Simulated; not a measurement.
Molecule: 2,2-difluorooxete, C3H2F2O, charge 0, multiplicity 1. SMILES: FC1(F)C=CO1
Geometry from a B3LYP-D3(BJ)/def2-TZVP optimisation:
```xyz
8

F     -1.2427     0.4578    -0.8436
C     -0.3406     0.0812     0.0691
F     -1.0124    -0.2870     1.1654
C      0.9102     0.9143     0.2346
C      1.5609    -0.1447    -0.2326
O      0.4777    -1.0108    -0.4295
H      1.1268     1.9077     0.5781
H      2.5640    -0.4637    -0.4658
```
Charge 0, spin multiplicity 1.

Computed values are from the program. Valence correlation only, unless marked. Open shells are spin-unrestricted. Spin-orbit coupling is left out. No relativistic terms. CBS(X,Y): correlation extrapolated as X^-3; Hartree-Fock from the larger set. [CCSD(T)-MP2]/basis is that difference in the basis named.

* **atomisation energy De**: 829.0 kcal/mol at RI-MP2/CBS(aug-cc-pVTZ,aug-cc-pVQZ)+[CCSD(T)-MP2]/aug-cc-pVTZ
* **total energy**: -390.0357 Eh at RI-MP2/CBS(aug-cc-pVTZ,aug-cc-pVQZ)+[CCSD(T)-MP2]/aug-cc-pVTZ
* **dipole moment**: 2.85 D at CCSD(T)/aug-cc-pVDZ
* **T1 diagnostic**: 0.014 at CCSD/aug-cc-pVTZ
